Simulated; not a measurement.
Q: Ra64+, 24 electrons, occupied as [Ar] 3d6 (the NIST ground configuration). All-electron calculation, Dirac Kohn-Sham, exchange-only PBE, spin-unpolarised, spherical densities, finite nucleus; open shells fill j = l - 1/2 first; Fermi nuclear charge, rms radius 5.7211 fm. Program: a radial shooting solver on a logarithmic mesh with Libxc functionals. Some entries of the table are withheld. Estimate them.

| orbital | occ. | eigenvalue (eV) | <r^2> (bohr^2) |
|---|---|---|---|
| 1s1/2 | 2 | -108441.1 | 0.0002963 |
| 2s1/2 | 2 | -23504.32 | (1) |
| 2p1/2 | 2 | -22842.61 | 0.003024 |
| 2p3/2 | 4 | -19738.98 | 0.004168 |
| 3s1/2 | 2 | -8765.927 | 0.02640 |
| 3p1/2 | 2 | -8487.993 | (2) |
| 3p3/2 | 4 | -7715.441 | (3) |
| 3d3/2 | 4 | -7303.071 | 0.02119 |
| 3d5/2 | 2 | -7136.507 | 0.02254 |

A: 
(1) 2s1/2 <r^2> (bohr^2): 0.004358
(2) 3p1/2 <r^2> (bohr^2): 0.02358
(3) 3p3/2 <r^2> (bohr^2): 0.02873

Cost: the calculation behind this needed 0.06 s of wall time on one thread (processor not recorded).
